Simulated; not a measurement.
Cost and result up the ladder for Cr(mesitylene)(CO)3 (C12H12CrO3) (28 atoms). Total charge 0; singlet. Geometry: r2SCAN-D4/def2-SVP.

```xyz
28

C     2.475   -0.731    1.559
C     1.480   -0.315    0.515
C     0.882   -1.284   -0.336
C    -0.073   -0.904   -1.316
C    -0.711   -1.938   -2.198
C    -0.395    0.472   -1.470
C     0.191    1.457   -0.630
C    -0.169    2.905   -0.790
C     1.144    1.054    0.344
C    -2.144   -1.229    0.466
C    -1.845    1.211    1.204
C    -0.523   -0.653    2.372
Cr   -0.715   -0.106    0.641
O    -3.041   -1.953    0.330
O    -2.551    2.069    1.543
O    -0.371   -1.002    3.469
H     2.456   -0.049    2.422
H     2.273   -1.748    1.921
H     3.493   -0.715    1.136
H     1.109   -2.343   -0.189
H    -1.717   -1.627   -2.514
H    -0.797   -2.904   -1.682
H    -0.100   -2.088   -3.104
H    -1.154    0.769   -2.198
H    -1.201    3.022   -1.150
H    -0.074    3.447    0.161
H     0.504    3.381   -1.523
H     1.573    1.801    1.017
```

The program on 2 threads of AMD EPYC 7R13 on a shared host and a share (18 GiB) of an NVIDIA H100 80GB HBM3. Times are rough, and most runs start from the orbitals of an earlier one. No level here is sound enough to serve as a yardstick. Binding counts from free atoms at the same level (C triplet, Cr septet, O triplet, H doublet; other spins of the atoms weren't run), without zero-point energy or a counterpoise term.

Single mean-field runs in def2-TZVP are fitted with def2-universal-jkfit. No other spin state of charge 0 was run.

Run but left out: MP2/def2-TZVP, CCSD(T)/def2-SVP (restricted singlet, unstable towards broken spin symmetry).

```json
{"level": "PBE-D4/def2-SVP", "functions": "301", "wall time": "5.5 s"}
{"level": "r2SCAN-D4/def2-TZVP", "functions": "582", "wall time": "6 s"}
{"level": "PBE-D4/def2-TZVP (with forces)", "functions": "582", "wall time": "6 s"}
{"level": "PBE0-D4/def2-TZVP", "functions": "582", "wall time": "7 s"}
{"level": "PBE0-D4/def2-SVP", "functions": "301", "wall time": "7.5 s"}
{"level": "B97M-V/def2-TZVP", "functions": "582", "wall time": "11 s"}
```

**Question.** Estimate what each level gives for the binding energy per atom (eV).

**Answer.** 
| level | binding energy per atom (eV) | remarks |
| --- | --- | --- |
| PBE-D4/def2-SVP | 5.20 | restricted SCF unstable in HF |
| r2SCAN-D4/def2-TZVP | 4.93 | restricted SCF unstable in HF |
| PBE-D4/def2-TZVP (with forces) | 5.12 | restricted SCF unstable in HF |
| PBE0-D4/def2-TZVP | 4.92 | restricted SCF unstable in HF |
| PBE0-D4/def2-SVP | 4.99 | restricted SCF unstable in HF |
| B97M-V/def2-TZVP | 4.88 | restricted SCF unstable in HF |
